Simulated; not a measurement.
(Z)-1,2-difluoroethene (C2H2F2), SMILES C(=C/F)/F.

Geometry optimised at B3LYP-D3(BJ)/def2-SVP.

Two levels are set side by side: PBE/def2-SVPD and PBE0/def2-SVPD. Energy differences of separate SCF runs at the same geometry; the states with an electron removed or added have multiplicity 2 and 2. Differences are taken from unrounded values.

```
quantity                            PBE0
---------------------------------  -----
vertical ionisation energy (eV)    10.38
vertical singlet–triplet gap (eV)   4.37
```

Task: What does PBE give, and how far is it from PBE0? (An estimate is asked for; the answer gives what the named calculation found.)

Result: 
```tsv
quantity	PBE	PBE minus PBE0
vertical ionisation energy (eV)	10.23	-0.14
vertical singlet–triplet gap (eV)	4.50	0.13
```
